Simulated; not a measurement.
The gradient vanishes at this geometry of C2H2S.

```xyz
5

C      0.0563    -0.1970    -0.0037
C      1.2367    -0.0340    -0.2458
S     -1.5475    -0.5858     0.3317
H      2.2728     0.1291    -0.4591
H     -2.0185     0.6876     0.3770
```
Charge 0, spin multiplicity 1.

Is this stationary point a minimum or a saddle point for PBE-D3(BJ)/def2-TZVP, restricted as run? Give the evidence from the Hessian.

Minimum. Harmonic wavenumbers (cm⁻¹): 287, 343, 481, 661, 716, 939 (the lowest ones). The finite-difference Hessian keeps the D3 coordination weights fixed. Another start of this set ends 21.0 kcal/mol lower at this level (C=C=S; C2v).
